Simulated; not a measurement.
Results of a calculation; reference values are marked as such.
Species: neutral francium. Configuration: [Rn] 7s1.

Code: a radial shooting solver on a logarithmic mesh with Libxc functionals. Model: Dirac Kohn-Sham, LDA (Slater exchange, Perdew-Wang correlation), spin-unpolarised, spherical densities, finite nucleus; Fermi nuclear charge, rms radius 5.6951 fm.

Energy parts (eV):
part                       energy
total                  -661395.28
kinetic                 787121.91
electron-nucleus      -1687978.25
Hartree                 250894.67
exchange-correlation    -11433.61

Orbitals (lengths in bohr, moments of r in powers of bohr; r(max) is where P^2 peaks):
\begin{tabular}{lrrrrrr}
orbital & occ. & eigenvalue (eV) & <r^4> & <r^2> & r(max) & small-component weight \\ \hline
1s1/2 & 2 & -101024.3 & 2.633e-07 & 0.0003062 & 0.008962 & 1.12e-01 \\
2s1/2 & 2 & -18466.01 & 0.00003672 & 0.004551 & 0.05281 & 2.61e-02 \\
2p1/2 & 2 & -17790.73 & 0.00002129 & 0.003167 & 0.03816 & 2.62e-02 \\
2p3/2 & 4 & -14885.01 & 0.00003697 & 0.004339 & 0.04647 & 2.26e-02 \\
3s1/2 & 2 & -4553.821 & 0.001314 & 0.02944 & 0.1487 & 8.86e-03 \\
3p1/2 & 2 & -4243.779 & 0.001124 & 0.02657 & 0.1380 & 8.82e-03 \\
3p3/2 & 4 & -3584.599 & 0.001683 & 0.03279 & 0.1547 & 7.77e-03 \\
3d3/2 & 4 & -3076.835 & 0.001083 & 0.02478 & 0.1194 & 7.67e-03 \\
3d5/2 & 6 & -2939.335 & 0.001218 & 0.02646 & 0.1239 & 7.40e-03 \\
4s1/2 & 2 & -1100.465 & 0.02767 & 0.1387 & 0.3324 & 3.14e-03 \\
4p1/2 & 2 & -962.7839 & 0.02859 & 0.1393 & 0.3288 & 3.04e-03 \\
4p3/2 & 4 & -795.7675 & 0.04172 & 0.1687 & 0.3619 & 2.63e-03 \\
4d3/2 & 4 & -571.8035 & 0.04567 & 0.1712 & 0.3509 & 2.43e-03 \\
4d5/2 & 6 & -540.7161 & 0.05089 & 0.1809 & 0.3608 & 2.33e-03 \\
4f5/2 & 6 & -247.5946 & 0.06268 & 0.1840 & 0.3117 & 1.98e-03 \\
4f7/2 & 8 & -239.9702 & 0.06622 & 0.1892 & 0.3161 & 1.94e-03 \\
5s1/2 & 2 & -220.6440 & 0.5626 & 0.6301 & 0.7047 & 9.37e-04 \\
5p1/2 & 2 & -169.8472 & 0.7082 & 0.6994 & 0.7304 & 8.48e-04 \\
5p3/2 & 4 & -133.7948 & 1.062 & 0.8551 & 0.8042 & 7.13e-04 \\
5d3/2 & 4 & -60.3235 & 2.190 & 1.182 & 0.8937 & 5.25e-04 \\
5d5/2 & 6 & -55.3311 & 2.501 & 1.260 & 0.9201 & 4.95e-04 \\
6s1/2 & 2 & -28.4552 & 18.01 & 3.490 & 1.579 & 1.94e-04 \\
6p1/2 & 2 & -15.7519 & 35.67 & 4.777 & 1.772 & 1.41e-04 \\
6p3/2 & 4 & -11.1318 & 63.85 & 6.323 & 2.006 & 1.07e-04 \\
7s1/2 & 1 & -2.3337 & 1745 & 33.13 & 4.529 & 1.85e-05 \\
\end{tabular}

The highest occupied level is 7s1/2 at -2.334 eV. The electron density at the nucleus is 4.069e+06 e/bohr^3.

The run behind this took 0.17 s (wall time) on one thread (processor not recorded).
